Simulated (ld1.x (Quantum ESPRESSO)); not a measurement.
# Pseudopotential generation for Ge (Z = 32): PAW, PBE, fully relativistic.

ld1.x (Quantum ESPRESSO) 7.5 input, shortened:

```
&input
   title='Ge', zed=32., rel=2, dft='PBE', iswitch=3,
   config='[Ar] 3d10 4s2 4p2 4d-2', rel_dist='average'
 /
 &inputp
   pseudotype=3, lpaw=.true., tm=.true., lloc=-1, rcloc=1.85,
   nlcc=.true., new_core_ps=.true.,
   which_augfun='PSQ', rmatch_augfun_nc=.true.
 /
6
4S  1  0   2.00   0.00  1.40  1.60  0.0
4S  1  0   0.00  -0.45  1.40  1.60  0.0
4P  2  1   2.00   0.00  1.80  2.05  0.0
4P  2  1   0.00   3.20  1.80  2.05  0.0
4D  3  2  -2.00  -0.20  1.40  1.65  0.0
4D  3  2  -2.00   1.35  1.40  1.65  0.0
 &test
   configts(1)='4s2 4p2'
 /
```

Open shells are filled in proportion to 2j + 1 (rel_dist='average').

All-electron outer shells of the reference configuration (PBE, scalar-relativistic, ld1.x):

```json
{"shell": "3p", "level (eV)": "-115.62", "outermost node (bohr)": "0.23", "outermost maximum (bohr)": "0.54"}
{"shell": "3d", "level (eV)": "-29.31", "outermost node (bohr)": "–", "outermost maximum (bohr)": "0.50"}
{"shell": "4s", "level (eV)": "-11.73", "outermost node (bohr)": "0.77", "outermost maximum (bohr)": "1.75"}
{"shell": "4p", "level (eV)": "-3.90", "outermost node (bohr)": "0.82", "outermost maximum (bohr)": "2.22"}
```

(1) Tests: 4s2 4p1; 4s2 4p0; 4s1 4p0; 4s1 4p3; 4s2 4p2.3; 4s0 4p4; 4s2 4p1.5. Which has the largest error in its energy relative to the reference configuration, and how large is it?

The ghost test of this file was not conclusive.

Answers

(1) 4s1 4p0, with -328 meV (all-electron minus pseudo) on +57.68 eV.

Time and hardware: the run behind this took 2.4 s (wall time) on one thread (processor not recorded).
